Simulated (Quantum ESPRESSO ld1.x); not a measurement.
ld1.x (Quantum ESPRESSO 7.5) input

```
 &input
    atom='U',
    iswitch=1,
    rel=2,
    dft='PBESOL',
    config='[Rn] 5f2 7s0 6d0 7p0 6f0',
    rel_dist='average',
    verbosity='high',
    lsmall=.true.,
    prefix='ld1',
    max_out_wfc=37,
    file_charge='ld1.rho',
 /
```

Command: `OMP_NUM_THREADS=1 ld1.x < ld1.in > ld1.out`

Output (excerpt):

```
     Program LD1 v.7.5 starts

     --------------------------- All-electron run ----------------------------

     dirac relativistic calculation

     atomic number is 92.00
     dft =PBESOL   lsd =0 sic =0 latt =0  beta=0.20 tr2=1.0E-14
     Exchange-correlation= PBESOL
                           (   1   4  10   8   0   0   0)
     mesh =2141 r(mesh) =  99.30654 a.u. xmin = -8.00 dx = 0.00800
     1 Ry =  13.60569312 eV, c = 137.03599908

     n l j   nl                  e(Ry)          e(Ha)          e(eV)
     Spin orbit split results
     1 0 0.5 1S 1( 2.00)   -8513.833036518   -4256.916518259-115836.5995953
     2 0 0.5 2S 1( 2.00)   -1592.307598879    -796.153799440 -21664.4485478
     2 1 0.5 2P 1( 2.00)   -1535.197216312    -767.598608156 -20887.4222084
     2 1 1.5 2P 1( 4.00)   -1253.858506279    -626.929253140 -17059.6140561
     3 0 0.5 3S 1( 2.00)    -404.042354872    -202.021177436  -5497.2762891
     3 1 0.5 3P 1( 2.00)    -378.163765838    -189.081882919  -5145.1801482
     3 1 1.5 3P 1( 4.00)    -313.341969057    -156.670984528  -4263.2346735
     4 0 0.5 4S 1( 2.00)    -105.033109663     -52.516554831  -1429.0482578
     4 1 0.5 4P 1( 2.00)     -93.394568342     -46.697284171  -1270.6978362
     4 1 1.5 4P 1( 4.00)     -76.486463308     -38.243231654  -1040.6513478
     3 2 1.5 3D 1( 4.00)    -272.497128356    -136.248564178  -3707.5123053
     3 2 2.5 3D 1( 6.00)    -259.350755425    -129.675377712  -3528.6467895
     5 0 0.5 5S 1( 2.00)     -25.531106461     -12.765553231   -347.3683996
     5 1 0.5 5P 1( 2.00)     -21.014878676     -10.507439338   -285.9219903
     5 1 1.5 5P 1( 4.00)     -16.999155877      -8.499577938   -231.2852982
     4 2 1.5 4D 1( 4.00)     -57.990340042     -28.995170021   -788.9987707
     4 2 2.5 4D 1( 6.00)     -54.882429260     -27.441214630   -746.7134904
     6 0 0.5 6S 1( 2.00)      -6.168934179      -3.084467090    -83.9326253
     5 2 1.5 5D 1( 4.00)     -10.395815518      -5.197907759   -141.4422757
     5 2 2.5 5D 1( 6.00)      -9.797570148      -4.898785074   -133.3027328
     4 3 2.5 4F 1( 6.00)     -30.573369936     -15.286684968   -415.9718891
     4 3 3.5 4F 1( 8.00)     -29.763584876     -14.881792438   -404.9542021
     6 1 0.5 6P 1( 2.00)      -4.815206946      -2.407603473    -65.5142280
     6 1 1.5 6P 1( 4.00)      -4.085109437      -2.042554718    -55.5807454
     5 3 2.5 5F 1( 0.86)      -2.948816800      -1.474408400    -40.1206965
     5 3 3.5 5F 1( 1.14)      -2.877054947      -1.438527473    -39.1443267
     7 0 0.5 7S 1( 0.00)      -2.219163747      -1.109581874    -30.1932609
     6 2 1.5 6D 1( 0.00)      -2.439625458      -1.219812729    -33.1927953
     6 2 2.5 6D 1( 0.00)      -2.362128158      -1.181064079    -32.1383908
     7 1 0.5 7P 1( 0.00)      -1.825347273      -0.912673636    -24.8351148
     7 1 1.5 7P 1( 0.00)      -1.653726701      -0.826863350    -22.5000980
     6 3 2.5 6F 1( 0.00)      -1.121032009      -0.560516004    -15.2524175
     6 3 3.5 6F 1( 0.00)      -1.112601047      -0.556300524    -15.1377084
     Averaged results
     1 0     1S 1( 2.00)   -8513.833036518   -4256.916518259-115836.5995953
     2 0     2S 1( 2.00)   -1592.307598879    -796.153799440 -21664.4485478
     2 1     2P 1( 6.00)   -1347.638076290    -673.819038145 -18335.5501069
     3 0     3S 1( 2.00)    -404.042354872    -202.021177436  -5497.2762891
     3 1     3P 1( 6.00)    -334.949234651    -167.474617325  -4557.2164984
     4 0     4S 1( 2.00)    -105.033109663     -52.516554831  -1429.0482578
     4 1     4P 1( 6.00)     -82.122498319     -41.061249160  -1117.3335106
     3 2     3D 1(10.00)    -264.609304597    -132.304652299  -3600.1929958
     5 0     5S 1( 2.00)     -25.531106461     -12.765553231   -347.3683996
     5 1     5P 1( 6.00)     -18.337730143      -9.168865071   -249.4975289
     4 2     4D 1(10.00)     -56.125593573     -28.062796786   -763.6276025
     6 0     6S 1( 2.00)      -6.168934179      -3.084467090    -83.9326253
     5 2     5D 1(10.00)     -10.036868296      -5.018434148   -136.5585500
     4 3     4F 1(14.00)     -30.110635616     -15.055317808   -409.6760679
     6 1     6P 1( 6.00)      -4.328475273      -2.164237636    -58.8919063
     5 3     5F 1( 2.00)      -2.907810027      -1.453905013    -39.5627709
     7 0     7S 1( 0.00)      -2.219163747      -1.109581874    -30.1932609
     6 2     6D 1( 0.00)      -2.393127078      -1.196563539    -32.5601526
     7 1     7P 1( 0.00)      -1.710933558      -0.855466779    -23.2784369
     6 3     6F 1( 0.00)      -1.116214316      -0.558107158    -15.1868694

     final scf error:  7.7E-15 reached in  33 iterations

     Etot =  -56146.847213 Ry,  -28073.423607 Ha, -763916.773010 eV

     Ekin =   68905.480112 Ry,   34452.740056 Ha,  937506.816902 eV
     Encl = -144803.826904 Ry,  -72401.913452 Ha,-1970156.431889 eV
     Eh   =   20692.488082 Ry,   10346.244041 Ha,  281535.642790 eV
     Exc  =    -940.988504 Ry,    -470.494252 Ha,  -12802.800812 eV

     normalization and overlap integrals

     s(1S/1S) =  1.000000  <r> =   0.0136  <r2> =    0.0003  r(max) =   0.0081
     LC norm =  0.87236336 + SC norm =  0.12763664 =  1.00000000
     s(2S/2S) =  1.000000  <r> =   0.0565  <r2> =    0.0039  r(max) =   0.0485
     LC norm =  0.96993404 + SC norm =  0.03006596 =  1.00000000
     s(2P/2P) =  1.000000  <r> =   0.0458  <r2> =    0.0027  r(max) =   0.0352
     LC norm =  0.96982498 + SC norm =  0.03017502 =  1.00000000
     s(2P/2P) =  1.000000  <r> =   0.0560  <r2> =    0.0038  r(max) =   0.0437
     LC norm =  0.97449785 + SC norm =  0.02550215 =  1.00000000
     s(3S/3S) =  1.000000  <r> =   0.1471  <r2> =    0.0249  r(max) =   0.1373
     LC norm =  0.98968475 + SC norm =  0.01031525 =  1.00000000
     s(3P/3P) =  1.000000  <r> =   0.1383  <r2> =    0.0224  r(max) =   0.1267
     LC norm =  0.98973557 + SC norm =  0.01026443 =  1.00000000
     s(3P/3P) =  1.000000  <r> =   0.1567  <r2> =    0.0285  r(max) =   0.1440
     LC norm =  0.99111027 + SC norm =  0.00888973 =  1.00000000
     s(4S/4S) =  1.000000  <r> =   0.3200  <r2> =    0.1157  r(max) =   0.3055
     LC norm =  0.99625820 + SC norm =  0.00374180 =  1.00000000
     s(4P/4P) =  1.000000  <r> =   0.3184  <r2> =    0.1155  r(max) =   0.3007
     LC norm =  0.99636119 + SC norm =  0.00363881 =  1.00000000
     s(4P/4P) =  1.000000  <r> =   0.3550  <r2> =    0.1431  r(max) =   0.3363
     LC norm =  0.99689246 + SC norm =  0.00310754 =  1.00000000
     s(3D/3D) =  1.000000  <r> =   0.1351  <r2> =    0.0214  r(max) =   0.1115
     LC norm =  0.99121606 + SC norm =  0.00878394 =  1.00000000
     s(3D/3D) =  1.000000  <r> =   0.1405  <r2> =    0.0230  r(max) =   0.1160
     LC norm =  0.99155968 + SC norm =  0.00844032 =  1.00000000
     s(5S/5S) =  1.000000  <r> =   0.6671  <r2> =    0.4976  r(max) =   0.6327
     LC norm =  0.99879626 + SC norm =  0.00120374 =  1.00000000
     s(5P/5P) =  1.000000  <r> =   0.6942  <r2> =    0.5411  r(max) =   0.6533
     LC norm =  0.99889117 + SC norm =  0.00110883 =  1.00000000
     s(5P/5P) =  1.000000  <r> =   0.7730  <r2> =    0.6705  r(max) =   0.7249
     LC norm =  0.99907212 + SC norm =  0.00092788 =  1.00000000
     s(4D/4D) =  1.000000  <r> =   0.3517  <r2> =    0.1426  r(max) =   0.3231
     LC norm =  0.99710092 + SC norm =  0.00289908 =  1.00000000
     s(4D/4D) =  1.000000  <r> =   0.3627  <r2> =    0.1514  r(max) =   0.3336
     LC norm =  0.99722945 + SC norm =  0.00277055 =  1.00000000
     s(6S/6S) =  1.000000  <r> =   1.4445  <r2> =    2.3233  r(max) =   1.3421
     LC norm =  0.99969341 + SC norm =  0.00030659 =  1.00000000
     s(5D/5D) =  1.000000  <r> =   0.8650  <r2> =    0.8493  r(max) =   0.7852
     LC norm =  0.99926235 + SC norm =  0.00073765 =  1.00000000
     s(5D/5D) =  1.000000  <r> =   0.8926  <r2> =    0.9043  r(max) =   0.8043
     LC norm =  0.99930173 + SC norm =  0.00069827 =  1.00000000
     s(4F/4F) =  1.000000  <r> =   0.3520  <r2> =    0.1452  r(max) =   0.2843
     LC norm =  0.99757088 + SC norm =  0.00242912 =  1.00000000
     s(4F/4F) =  1.000000  <r> =   0.3575  <r2> =    0.1496  r(max) =   0.2889
     LC norm =  0.99762337 + SC norm =  0.00237663 =  1.00000000
     s(6P/6P) =  1.000000  <r> =   1.5911  <r2> =    2.8274  r(max) =   1.4538
     LC norm =  0.99974766 + SC norm =  0.00025234 =  1.00000000
     s(6P/6P) =  1.000000  <r> =   1.7833  <r2> =    3.5468  r(max) =   1.6261
     LC norm =  0.99979672 + SC norm =  0.00020328 =  1.00000000
     s(5F/5F) =  1.000000  <r> =   1.3156  <r2> =    2.0573  r(max) =   1.0307
     LC norm =  0.99966329 + SC norm =  0.00033671 =  1.00000000
     s(5F/5F) =  1.000000  <r> =   1.3416  <r2> =    2.1397  r(max) =   1.0473
     LC norm =  0.99967536 + SC norm =  0.00032464 =  1.00000000
     s(7S/7S) =  1.000000  <r> =   3.0426  <r2> =   10.2482  r(max) =   2.8928
     LC norm =  0.99991779 + SC norm =  0.00008221 =  1.00000000
     s(6D/6D) =  1.000000  <r> =   2.3000  <r2> =    5.9388  r(max) =   2.0508
     LC norm =  0.99987718 + SC norm =  0.00012282 =  1.00000000
     s(6D/6D) =  1.000000  <r> =   2.3680  <r2> =    6.2913  r(max) =   2.1006
     LC norm =  0.99988336 + SC norm =  0.00011664 =  1.00000000
     s(7P/7P) =  1.000000  <r> =   3.4175  <r2> =   12.9434  r(max) =   3.2616
     LC norm =  0.99993274 + SC norm =  0.00006726 =  1.00000000
     s(7P/7P) =  1.000000  <r> =   3.7288  <r2> =   15.4017  r(max) =   3.5902
     LC norm =  0.99994153 + SC norm =  0.00005847 =  1.00000000
     s(6F/6F) =  1.000000  <r> =   4.0618  <r2> =   18.5587  r(max) =   3.7070
     LC norm =  0.99995028 + SC norm =  0.00004972 =  1.00000000
     s(6F/6F) =  1.000000  <r> =   4.0989  <r2> =   18.9026  r(max) =   3.7367
     LC norm =  0.99995058 + SC norm =  0.00004942 =  1.00000000

     LC charge = 87.25267394 + SC charge =  0.74732606 = 88.00000000

     ------------------------ End of All-electron run ------------------------
```

Run on one thread of a shared host, so times are rough (Intel(R) Xeon(R) Processor @ 2.60GHz): 0.92 s of CPU time, 1.1 s wall, 33 iterations on 2141 mesh points.
